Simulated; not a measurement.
Task: Successive ionisation energies (eV) of one element, from differences of total energies of ions in their ground configurations, starting at charge 2: 24.161, 31.914, 63.787, 83.302, 103.90, 125.48, 147.96, 171.29, 195.42, 220.30. Calculated with a radial shooting solver on a logarithmic mesh with Libxc functionals: Dirac Kohn-Sham, PBEsol, spin-unpolarised, spherical densities, point nucleus; open shells fill j = l - 1/2 first. Which element is it?

Result: Rutherfordium (Z = 104). The first species listed is Rf2+ in [Rn] 5f14 7s2, the last Rf11+ in [Rn] 5f7.

Time and hardware: 11 timed runs behind this needed 0.23 to 3.6 s of wall time each (median 0.24 s), on one thread (processor not recorded).
